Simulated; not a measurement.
CH2BO, SMILES `[BH-]C=O` (charge -1, multiplicity 3).

Z-matrix (Å, degrees):
```
C
O 1 1.2587
H 1 1.1235 2 115.64
B 1 1.5175 3 116.94 2 179.91
H 4 1.2081 1 129.03 3 -179.88
```
Charge -1, spin multiplicity 3.

Give the CASSCF energy and the corrected energy for frozen-core SC-NEVPT2@CASSCF(2e,2o)/aug-cc-pVTZ // PBE0-D3(BJ)/def2-TZVPD run with an electronic-structure code.


A triplet in a (2e,2o) space is a single configuration, so the natural occupations are 1.00, 1.00 by construction and the CASSCF energy, -138.5432 Ha, equals the ROHF energy. The corrected energy is -139.0351 Ha.
